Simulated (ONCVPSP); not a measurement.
## Scattering properties, ONCV potential for Np

```
Element                 : neptunium
Generator               : ONCVPSP 4.0.1
Type                    : optimised norm-conserving Vanderbilt (ONCV)
Functional              : BLYP
Relativity              : scalar-relativistic
Frozen core             : [Xe] 4f14 5d10
Valence charge          : 15
Reference configuration : 5f4 6s2 6p6 6d1 7s0.5 (charge +1.5)
Partial waves           : 6s+7s: rc 2.35 bohr, ncon 5, nbas 8, qcut 4.8 1/bohr, 2 projectors; 6p: rc 2.95 bohr, ncon 4, nbas 8, qcut 4.5 1/bohr, 2 projectors, debl 3.8 Ha; 6d: rc 3.25 bohr, ncon 4, nbas 9, qcut 4.3 1/bohr, 2 projectors, debl 2.4 Ha; 5f: rc 1.85 bohr, ncon 4, nbas 9, qcut 8.4 1/bohr, 2 projectors, debl 2.8 Ha
Local potential         : polynomial inside 1.75 bohr (lpopt 5, dvloc0 6 Ha)
Core correction         : none
```

In the p channel the program set the typed energies aside and used -1.228, 0.050 Ha.

The phase is arctan(r·R′/R) of the radial function R(r), unwrapped; energies in Ha, scanned from -4 to 5 Ha. A pole is an energy at which the radial function vanishes at the test radius. The pseudo phase is shifted by a multiple of π to meet the all-electron one at the reference energy, and phase errors are pseudo minus all-electron; the curves can meet again beyond the range given. Levels narrower than the energy grid can be missing from the lists of poles.

For each channel, where are the poles, and over which energies does the pseudopotential scatter like the atom?

```
channel  radius (bohr)  reference energy (Ha)  poles, all-electron      poles, pseudo  unbroken range about the reference energy with phases within 0.05 rad  phase error 1 Ha above the reference energy (rad)
      s           2.39                  -0.45          -2.00, 2.86        -2.00, 2.78                                                              below 4.2                                             -0.001
      p           3.00                  -1.23          -1.12, 1.77  -1.12, 1.42, 3.13                                                              below 1.4                                             -0.002
      d           3.30                  -0.40          -0.09, 2.28        -0.09, 2.28                                                              below 3.5                                             -0.008
      f           1.88                  -0.50                 0.01               0.01                                                        the whole range                                             +0.001
```

Phases in the p channel:

| E (Ha) | all-electron | pseudo |
| --- | --- | --- |
| -3.98 | 1.419 | 1.419 |
| -3.50 | 1.404 | 1.404 |
| -3.02 | 1.383 | 1.382 |
| -2.54 | 1.351 | 1.350 |
| -2.06 | 1.290 | 1.288 |
| -1.58 | 1.058 | 1.055 |
| -1.10 | -1.591 | -1.592 |
| -0.62 | -1.888 | -1.889 |
| -0.14 | -2.446 | -2.447 |
| 0.34 | -4.108 | -4.112 |
| 0.82 | -4.516 | -4.529 |
| 1.30 | -4.642 | -4.678 |
| 1.78 | -4.714 | -4.937 |
| 2.26 | -4.777 | -7.683 |
| 2.74 | -4.863 | -7.810 |
| 3.22 | -5.087 | -7.862 |
| 3.70 | -6.813 | -7.903 |
| 4.18 | -7.599 | -7.948 |
| 4.66 | -7.731 | -8.017 |

The ONCVPSP run behind this took 5.5 s (wall time) on one thread (processor not recorded).
